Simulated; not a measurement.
Series Al-XY, Y = methyl, computed as singlets and as triplets. Isolated molecules, 0 K electronic values unless said otherwise. One relaxed conformer stands for each flexible species; it need not be the lowest. Strings in code marks are SMILES.

Quantity: adiabatic spin-state energy, in eV.

A: `C=[CH][Al-][CH3]`: multiplicity 3 minus multiplicity 1
B: `[CH3][Al-][NH2]`: multiplicity 3 minus multiplicity 1
C: `[CH3][Al-][SiH3]`: multiplicity 3 minus multiplicity 1
D: `[CH3][Al-][F]`: multiplicity 3 minus multiplicity 1
E: `[CH3][Al-][CH3]`: multiplicity 3 minus multiplicity 1
F: `[CH3][Al-][C]#N`: multiplicity 3 minus multiplicity 1

Problem. Rank these by adiabatic spin-state energy (lowest first), as LDA/aug-cc-pVTZ // PBE0-D3(BJ)/def2-TZVPD gives it.

Solution. A (0.67 eV), C (0.71 eV), E (0.85 eV), F (0.90 eV), B (1.22 eV), D (1.24 eV)
